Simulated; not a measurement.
`C[SiH2][B](C)[AlH2]` + `CC[SiH2]F` → `CC[SiH](F)[AlH2]` + `CB[SiH2]C`  (formal exchange of groups at the Al–B bond)

Calculated with an electronic-structure code (gas phase, PBE0-D4/def2-TZVP geometries, no zero-point term in ΔE). CBS: MP2 limit from def2 TZ/QZ plus the TZ coupled-cluster correction, frozen cores. This one scheme is used for every species. DFT in def2-TZVPP. B3LYP here is the variant with VWN-RPA as its local correlation; programs differ in this. Each species was taken in one conformer, which may not be the lowest.

**Question.** Is it downhill or uphill in electronic energy at CCSD(T)/CBS, and by how much? (Best estimate.)

**Answer.** The calculation gave: Downhill: ΔE = -10.8 kJ/mol.

**Question.** What do these levels give: PBE-D4, B3LYP-D4, ωB97X-V, ωB97M-V, PBE, r2SCAN, B3LYP, MP2/def2-TZVPP, HF/def2-QZVPP, MP2/def2-QZVPP, HF/CBS(def2), CCSD/CBS(def2)? (An estimate is asked.)

**Answer.** The calculation gave: PBE-D4 -13.2, B3LYP-D4 -12.2, ωB97X-V -13.3, ωB97M-V -8.9, PBE -14.8, r2SCAN -10.8, B3LYP -14.9, MP2/def2-TZVPP -8.9, HF/def2-QZVPP -15.4, MP2/def2-QZVPP -9.0, HF/CBS(def2) -15.3, CCSD/CBS(def2) -11.9 kJ/mol.

Largest T1 diagnostic among the species: 0.012.

In def2-TZVPP, CCSD(T) changes the Hartree–Fock value by +5.2 kJ/mol (the triples alone add +1.1 kJ/mol) and MP2 changes it by +6.8 kJ/mol.

Wall times of runs on species here (11 to 15 atoms): PBE-D4/def2-TZVPP single point (4 runs), 1.9 to 4 s each on 2 to 4 threads; CCSD(T)/def2-TZVPP single point (4 runs), 7.5 s to 18 min each on 2 to 4 threads, plus one NVIDIA H100 GPU for one of the runs. They ran on various AMD EPYC and Arm Neoverse processors. The hosts and some GPUs were shared, so the times are rough. The program was a development build.
